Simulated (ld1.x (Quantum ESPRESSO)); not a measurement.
# Reading a pseudo-wave (Ra)

Columns: radius, all-electron u(r) and pseudo u(r) of the 6d shell (level -1.31 eV) of radium in the configuration [Xe] 4f14 5d10 6s2 6p6 6d0 7s2 7p0; PBE, scalar-relativistic, TM scheme, ld1.x (Quantum ESPRESSO) 7.5.

| r (bohr) | all-electron | pseudo |
| --- | --- | --- |
| 0.188 | -0.0396 | -0.0008 |
| 0.375 | -0.0805 | -0.0060 |
| 0.562 | 0.1183 | -0.0196 |
| 0.750 | 0.2062 | -0.0440 |
| 0.938 | 0.1662 | -0.0802 |
| 1.125 | 0.0627 | -0.1268 |
| 1.312 | -0.0570 | -0.1814 |
| 1.500 | -0.1700 | -0.2404 |
| 1.688 | -0.2659 | -0.2993 |
| 1.875 | -0.3419 | -0.3536 |
| 2.062 | -0.3996 | -0.4007 |
| 2.250 | -0.4413 | -0.4387 |
| 2.438 | -0.4697 | -0.4668 |
| 2.625 | -0.4873 | -0.4854 |
| 2.812 | -0.4968 | -0.4958 |
| 3.000 | -0.5001 | -0.4997 |
| 3.188 | -0.4986 | -0.4985 |
| 3.375 | -0.4937 | -0.4937 |
| 3.562 | -0.4864 | -0.4864 |
| 3.750 | -0.4771 | -0.4771 |
| 3.938 | -0.4664 | -0.4664 |
| 4.125 | -0.4547 | -0.4547 |
| 4.312 | -0.4421 | -0.4421 |
| 4.500 | -0.4287 | -0.4287 |
| 4.688 | -0.4147 | -0.4147 |
| 4.875 | -0.4004 | -0.4004 |

(1) How many radial nodes do the two functions have?

(2) At about which radius was the pseudo-wave matched?

(3) Where does each function peak?

(4) Is the pseudo-wave norm-conserving?

Answers

(1) The all-electron 6d function has n − l − 1 = 3 (the table is too coarse to show those close to the nucleus); the pseudo-wave has 0, since the states of the same l below it are removed with the core.

(2) 3.75 bohr. The columns agree to 0.0005 from 3.00 bohr on; several derivatives are matched, so the curves merge somewhat inside the radius.

(3) Outermost all-electron maximum near 3.00 bohr, pseudo maximum near 3.00 bohr (to the table’s step).

(4) Yes: the TM scheme keeps the norm inside the radius equal to the all-electron one, which fixes the energy derivative of the logarithmic derivative at the level.

Timing: the calculation behind this took 4.7 s (wall time) on one thread (processor not recorded).
